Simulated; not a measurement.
Input:

```yaml
crystal:
  periodic: [false, false, false]
  atoms:
    - { symbol: Ga, position_ang: [0.0, 0.0, 0.0] }
    - { symbol: C, position_ang: [0.0, 0.0, 2.33] }
    - { symbol: H, position_ang: [-0.9996, -0.3092, 2.7005] }
    - { symbol: H, position_ang: [0.7676, -0.7111, 2.7005] }
    - { symbol: H, position_ang: [0.232, 1.0203, 2.7005] }
    - { symbol: H, position_ang: [1.3596, 0.0, -0.785] }
    - { symbol: H, position_ang: [-1.3596, 0.0, -0.785] }
    - { symbol: P, position_ang: [-0.3317, -2.4354, 0.8167] }
    - { symbol: H, position_ang: [-0.8989, -3.2125, -0.2277] }
    - { symbol: H, position_ang: [0.9235, -2.9861, 1.1874] }
    - { symbol: H, position_ang: [-0.1785, -1.3108, 2.0438] }
basis:
  gaussian: { orbitals: def2-SVP }
hamiltonian:
  xc: pbe0
relax:
  f_tol: 0.15
  max_steps: 25
  restrain:
    - { distance: [0, 7], at: 3.49, k: 30.0 }
    - { distance: [10, 1], at: 2.31, k: 30.0 }
    - { distance: [0, 1], at: 1.98, k: 30.0 }
    - { distance: [10, 7], at: 1.42, k: 30.0 }
```

Command:

```bash
$ dft run input.yaml --threads 2 --pin off --max-ram 3072MiB --backend cpu --events-out ev --progress --plain --runs-dir out
```

Hardware: 2 threads of Arm Neoverse V1 (shared host).

Roughly how long does this run take, and how much memory?

29 s, with a peak of 0.23 GiB, for 9 ionic steps.
